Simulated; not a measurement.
Reactions of CH8OSi3 (`[SiH3][SiH]1OC[SiH2]1`).

Program: an electronic-structure code. Geometries: PBE0-D4/def2-TZVP. ΔE: electronic, gas phase. CBS: MP2 limit from def2 TZ/QZ plus the TZ coupled-cluster correction, frozen cores. Elements past krypton have def2 core potentials. For Ge, Se, Sn outer-core shells are correlated without core-valence functions, which leaves a few kJ/mol of doubt a bond. Scalar relativity is left out up to krypton. One conformer a species, not always the lowest.

```tsv
reaction	CCSD(T)/CBS(def2) (kJ/mol)
`[SiH3][SiH]1OC[SiH2]1` + `SC1CO1` → `[SiH3]SC1CO1` + `C1O[SiH2][SiH2]1`	-56
`[SiH3][SiH]1OC[SiH2]1` + `C=CC[SiH3]` → `[SiH3]/C=C/C[SiH3]` + `C1O[SiH2][SiH2]1`	?
`[SiH3][SiH]1OC[SiH2]1` + `[NH2][AlH][SeH]` → `[SiH3][NH][AlH][SeH]` + `C1O[SiH2][SiH2]1`	-53
`[SiH3][SiH]1OC[SiH2]1` + `[NH2][SnH3]` → `C1O[SiH2][SiH2]1` + `[SiH3][NH][SnH3]`	-57
`[SiH3][SiH]1OC[SiH2]1` + `O[Si](O)(Cl)Cl` → `O[Si](Cl)(Cl)O[SiH3]` + `C1O[SiH2][SiH2]1`	-104
`[SiH3][SiH]1OC[SiH2]1` + `O[Si](F)(Cl)O[SiH3]` → `F[Si](Cl)(O[SiH3])O[SiH3]` + `C1O[SiH2][SiH2]1`	?
`[SiH3][SiH]1OC[SiH2]1` + `C[O][GeH]([OH])[Cl]` → `C[O][GeH]([Cl])[O][SiH3]` + `C1O[SiH2][SiH2]1`	-100
```

Question: Fill in the missing values. (Estimate.)

Answer: Computed: `[SiH3][SiH]1OC[SiH2]1` + `C=CC[SiH3]` → `[SiH3]/C=C/C[SiH3]` + `C1O[SiH2][SiH2]1`: -1.4 kJ/mol; `[SiH3][SiH]1OC[SiH2]1` + `O[Si](F)(Cl)O[SiH3]` → `F[Si](Cl)(O[SiH3])O[SiH3]` + `C1O[SiH2][SiH2]1`: -104.7 kJ/mol.

Largest T1 diagnostic: 0.014, for `[SiH3][SiH]1OC[SiH2]1`.

Wall times of runs on species here (7 to 15 atoms): PBE0-D4/def2-TZVP relaxation (16 runs), 12 s to 4.3 min each on 2 to 4 threads, plus one NVIDIA H100 GPU for 4 of the runs; PBE0-D4/def2-TZVP vibrational analysis (9 runs), 56 s to 3.2 min each on 2 to 4 threads. They ran on various AMD EPYC, Arm Neoverse and Intel Xeon processors (where recorded). Some hosts and some GPUs were shared with other jobs. The program was a development build.
